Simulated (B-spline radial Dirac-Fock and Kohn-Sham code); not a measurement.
Ionisation of each subshell: Md⁵⁴⁺

System: the Md⁵⁴⁺ ion, [Kr] 4d10 4f1; nuclear rms radius 5.8921 fm (A = 258).

Calculated with a radial finite-basis atomic code, using Dirac-Fock energy differences between relaxed states, corrected for Breit and QED terms. The model has no electron correlation. Energies are counted from the vacuum level.

All terms are in eV, carry their sign (relaxation lowers the binding energy) and add up to the binding energy; ⟨r⟩ is the mean radius of the orbital in the initial state.

```
  subshell  −ε (Koopmans)  relaxation    Breit  self-energy  vacuum polarisation  binding energy  ⟨r⟩ (bohr)
    K (1s)       149426.3      -80.99  -670.16      -505.25               146.21        148316.1       0.012
   L1 (2s)        31374.5      -35.66   -89.41       -88.55                25.18         31186.0       0.049
L2 (2p1/2)        30424.9      -42.15  -147.28       -12.48                 4.22         30227.2       0.039
L3 (2p3/2)        24260.6      -34.09   -73.16        -8.33                -0.68         24144.3       0.050
   M1 (3s)        10228.8      -11.37   -19.68       -21.16                 6.09         10182.7       0.126
M2 (3p1/2)         9798.9      -12.79   -31.97        -3.61                 1.15          9751.7       0.118
M3 (3p3/2)         8306.3       -9.97   -15.41        -2.43                -0.21          8278.3       0.138
M4 (3d3/2)         7654.2      -12.72   -13.87         1.13                -0.24          7628.5       0.118
M5 (3d5/2)         7371.1      -11.74    -9.51         0.45                -0.22          7350.1       0.124
   N1 (4s)         4505.8       -2.09    -6.15        -6.64                 1.92          4492.8       0.261
N2 (4p1/2)         4306.0       -2.29    -9.74        -1.11                 0.37          4293.3       0.256
N3 (4p3/2)         3832.8       -1.72    -4.53        -0.78                -0.07          3825.8       0.286
N4 (4d3/2)         3524.4       -1.99    -3.95         0.32                -0.07          3518.7       0.275
N5 (4d5/2)         3435.1       -1.78    -2.62         0.11                -0.07          3430.7       0.283
 N6,7 (4f)         3080.6       -2.24    -0.80         0.28                -0.05          3077.8       0.259
```

For the deepest level, K (1s), the Breit terms make up -0.452 % of the binding energy, QED -0.242 % and orbital relaxation -0.055 %.

Spin-orbit splittings: 2p 6082.9 eV, 3p 1473.3 eV, 3d 278.4 eV, 4p 467.5 eV, 4d 87.98 eV.

Going to the tabulated ground configuration of the next ion removes an electron from N6,7 (4f), computed at 3077.8 eV. NIST lists 3050 ± 150 eV as the ionisation energy of this species (theoretical), -27.84 eV from the computed value, within the stated uncertainty.
